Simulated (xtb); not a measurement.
xtb input:

```bash
xtb mol.xyz --gfn 1 --sp --chrg 1 --uhf 0
```
mol.xyz:
```
9

F     -0.09631179     2.22161096     0.44390524
C      0.05654232     1.00127400     0.18223807
C      1.16265498     0.22081775    -0.16497726
F      2.40649592     0.45705478    -0.34147457
C      0.36165374    -0.92184793    -0.24157884
F      0.59363845    -2.12715598    -0.51447441
C     -0.93228496    -0.17706463     0.13228845
F     -1.48041633    -0.51891458     1.28886810
F     -1.85578364    -0.11471465    -0.81547130
```

Q: What final total energy does it print?

A: -33.49136 Eh (GFN1-xTB).
